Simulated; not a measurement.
Consider the substitution at a C–N bond: `CBNC[SiH3]` + `[SiH3][SeH]` → `[SiH3]C[Se][SiH3]` + `CBN`.

Computed with an electronic-structure code on PBE0-D4/def2-TZVP structures; ΔE is electronic, products minus reactants. CCSD(T)/CBS is the MP2 limit (def2-TZVPP, def2-QZVPP) plus CCSD(T) − MP2 in def2-TZVPP, frozen cores. Functionals use def2-TZVPP. B3LYP here is the variant with VWN-RPA as its local correlation; programs differ in this. For Se outer-core shells are correlated without core-valence functions, which leaves a few kJ/mol of doubt a bond. Scalar relativity is left out up to krypton. Each species was taken in one conformer, which may not be the lowest.

`CBNC[SiH3]`:

Cartesian coordinates in Å:
```
C -2.179 0.349 1.500
B -1.277 -0.358 0.430
N 0.109 -0.245 0.450
C 1.048 -0.818 -0.496
Si 1.954 0.511 -1.488
H -2.888 1.028 1.014
H -1.623 0.924 2.247
H -2.793 -0.386 2.031
H -1.754 -1.027 -0.449
H 0.544 0.319 1.167
H 1.774 -1.466 0.010
H 0.491 -1.458 -1.186
H 0.987 1.271 -2.321
H 2.616 1.456 -0.546
H 2.992 -0.100 -2.362
```

`[SiH3][SeH]`:

Cartesian coordinates in Å:
```
Si 0.137 -0.558 0.035
Se -1.239 1.256 -0.060
H 0.961 -0.680 -1.193
H -0.775 -1.722 0.150
H 1.033 -0.497 1.216
H -0.117 2.200 -0.149
```

`[SiH3]C[Se][SiH3]`:

Z-matrix (Å, degrees):
```
Si
C 1 1.876
H 1 1.491 2 110.3
H 1 1.484 2 109.2 3 119.8
H 1 1.485 2 109.9 3 -119.9
Se 2 1.973 1 110.7 3 -180.0
H 2 1.091 1 113.1 3 57.4
H 2 1.092 1 111.1 3 -63.5
Si 6 2.270 2 97.9 1 -85.8
H 9 1.483 6 105.5 2 -174.3
H 9 1.485 6 112.7 2 65.8
H 9 1.487 6 109.9 2 -55.2
```

`CBN`:

Cartesian coordinates in Å:
```
C -0.004 0.618 1.001
B 0.217 -0.544 -0.029
N -0.164 -0.430 -1.362
H 0.951 0.923 1.442
H -0.616 0.272 1.841
H -0.481 1.508 0.580
H 0.729 -1.579 0.305
H -0.031 -1.163 -2.037
H -0.600 0.395 -1.741
```

(1) Is it downhill or uphill in electronic energy at CCSD(T)/CBS, and by how much? (Estimate.)

(2) What do these levels give: PBE0-D4, ωB97X-V, r2SCAN, B3LYP, SCS-MP2/def2-TZVPP, CCSD(T)/def2-TZVPP? (An estimate is asked.)

Largest T1 diagnostic among the species: 0.012.

Results:

(1) Computed: Downhill: ΔE = -9.3 kcal/mol.

(2) The program gave: PBE0-D4 -8.4, ωB97X-V -7.8, r2SCAN -8.3, B3LYP -6.9, SCS-MP2/def2-TZVPP -9.4, CCSD(T)/def2-TZVPP -8.7 kcal/mol.

The D4 term adds −1.5 kcal/mol with B3LYP and −0.8 kcal/mol with PBE0; it sums over pairs of atoms, weighted by their polarisabilities, and B3LYP, whose exchange is more repulsive, gets the larger term. In def2-TZVPP, CCSD(T) changes the Hartree–Fock value by −2.1 kcal/mol (the triples alone add −0.4 kcal/mol) and MP2 changes it by −3.7 kcal/mol.

Wall times of runs on species here (6 to 15 atoms): PBE0-D4/def2-TZVPP single point (4 runs), 1.4 to 4.4 s each on 2 to 4 threads; wB97X-V/def2-TZVPP single point (4 runs), 3.6 to 9.5 s each on 2 to 4 threads; PBE0-D4/def2-TZVP relaxation (4 runs), 6.5 to 26 s each on 2 to 4 threads; MP2/def2-QZVPP single point (4 runs), 7.5 to 32 s each on 2 to 4 threads; PBE0-D4/def2-TZVP vibrational analysis (2 runs), 33 to 65 s each on 2 threads; CCSD(T)/def2-TZVPP single point (4 runs), 10 s to 3.5 min each on 2 to 4 threads. They ran on AMD EPYC 7B13 or Intel Xeon 6975P-C (where recorded). Some hosts were shared, and the program was a development build.
